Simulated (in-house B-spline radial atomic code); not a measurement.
Ionisation energies along the 46-electron series, configuration [Kr] 4d10, as differences of self-consistent energies. NIST's values go from ground level to ground level; the uncertainty of those that are theory runs from under 0.1 % in few-electron ions to several per cent in heavy many-electron ones. Computed with an all-electron radial atomic-structure program (B-spline basis): non-relativistic Hartree-Fock, average of the configuration, point nuclei.

For ions that NIST doesn't list, the configuration is carried over from the isoelectronic series.

This level leaves out relativity, spin-orbit splitting included, which matters for heavy ions.

```
  ion  configuration after  ionisation energy (eV)  IE/(q+1)² (eV)  -ε less Coulomb ΔSCF (eV)  tabulated value (eV)  computed minus tabulated (eV)
Sg60+             [Kr] 4d9                  4107.3          1.1038                      1.724                  4095                             12
Bh61+             [Kr] 4d9                  4228.4             1.1                     1.7255                  4216                             12
Hs62+             [Kr] 4d9                       ?               ?                          ?                     ?                              ?
Mt63+             [Kr] 4d9                  4475.6          1.0927                     1.7283                  4464                             12
Ds64+             [Kr] 4d9                  4601.8          1.0892                     1.7297                  4590                             12
Rg65+             [Kr] 4d9                  4729.6          1.0858                     1.7311                     -                              -
Cn66+             [Kr] 4d9                       ?               ?                          ?                     -                              -
Fl68+             [Kr] 4d9                  5123.5          1.0761                     1.7351                     -                              -
Mc69+             [Kr] 4d9                       ?               ?                          ?                     -                              -
Lv70+             [Kr] 4d9                  5394.5          1.0701                     1.7377                     -                              -
Ts71+             [Kr] 4d9                  5532.6          1.0673                      1.739                     -                              -
Og72+             [Kr] 4d9                  5672.4          1.0644                     1.7402                     -                              -
```

Task: Fill in the row of Hs62+.

Result: ionisation energy (eV): 4351.1; IE/(q+1)² (eV): 1.0963; -ε less Coulomb ΔSCF (eV): 1.7269; tabulated value (eV): 4339; computed minus tabulated (eV): 12.

Task: Fill in the row of Cn66+.

Result: ionisation energy (eV): 4859.2; IE/(q+1)² (eV): 1.0825; -ε less Coulomb ΔSCF (eV): 1.7325.

Task: Fill in the row of Mc69+.

Result: ionisation energy (eV): 5258.1; IE/(q+1)² (eV): 1.0731; -ε less Coulomb ΔSCF (eV): 1.7364.

Cost: 24 timed runs behind this took 0.04 to 0.07 s of wall time each (median 0.07 s), on one thread (processor not recorded).
